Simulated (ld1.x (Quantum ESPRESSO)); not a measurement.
## Debugging a pseudopotential input (uranium (U), ld1.x (Quantum ESPRESSO) 7.5)

Command:

```bash
ld1.x < U.in > U.out
```

Input:

```
&input
   title='U', zed=92., rel=2, dft='PBE', iswitch=3,
   config='[Rn] 5f3 6d1 7s0 7p0', rel_dist='average',
   nld=7, rlderiv=4.05, eminld=-3.0, emaxld=5.0, deld=0.02
 /
 &inputp
   pseudotype=3, lpaw=.true., tm=.true., lloc=-1, rcloc=3.40,
   nlcc=.true., new_core_ps=.true., rcore=0.70,
   which_augfun='BESSEL', rmatch_augfun=0.80,
   file_pseudopw='U.UPF', file_wfcaegen='ae.wfc', file_wfcncgen='nc.wfc', file_beta='beta', file_chi='chi', file_wfcusgen='us.wfc'
 /
9
7S  1  0   0.00   0.00  2.85  3.75  0.0
7S  1  0   0.00  -0.45  2.85  3.75  0.0
7P  2  1   0.00   0.00  2.60  3.60  0.0
7P  2  1   0.00   0.30  2.60  3.60  0.0
6D  3  2   1.00   0.00  2.90  3.30  0.0
6D  3  2   0.00  -0.10  2.90  3.30  0.0
5F  4  3   3.00   0.00  0.95  1.25  0.0
5F  4  3   0.00  -0.50  0.95  1.25  0.0
 &test
   configts(1)='5f3 6d1 7s0 7p0'
 /
```

Output:

```
Program LD1 v.7.5

 %%%%%%%%%%%%%%%%%%%%%%%%%%%%%%%%%%%%%%%%%%%%%%%%%%%%%%%%%%%%%%%%%%%%%%%%%%%%%%
     Error in routine read_psconfig (5010):
     reading pseudo wavefunctions configuration
 %%%%%%%%%%%%%%%%%%%%%%%%%%%%%%%%%%%%%%%%%%%%%%%%%%%%%%%%%%%%%%%%%%%%%%%%%%%%%%

     stopping ...
```

This input was made by a single change from one that runs to its end. What was changed?

The change: count of waves off by +1. The program refuses the input: "read_psconfig: reading pseudo wavefunctions configuration".
